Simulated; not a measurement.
The gradient vanishes at this geometry of Al2(mu-OH)2(OH)4.

```xyz
14

Al    -0.1370     1.1369    -0.8484
Al     0.1371    -1.1370     0.8483
O     -1.1317     0.1534     0.3942
H     -2.0861    -0.0151     0.3434
O      0.3980     2.6569    -0.2347
H      0.2433     3.4578    -0.7581
O     -0.7941     1.1115    -2.4415
H     -0.9448     0.2967    -2.9431
O      1.1317    -0.1535    -0.3944
H      2.0862     0.0151    -0.3434
O      0.7940    -1.1114     2.4415
H      0.9444    -0.2965     2.9430
O     -0.3980    -2.6569     0.2347
H     -0.2434    -3.4578     0.7583
```
Charge 0, spin multiplicity 1.

A frequency calculation with PBE/def2-SVP, restricted follows. What does it show?

Minimum. Harmonic wavenumbers (cm⁻¹): 50, 81, 124, 141, 189, 192, 199, 205, 220, 233, 253, 264 (the lowest ones).
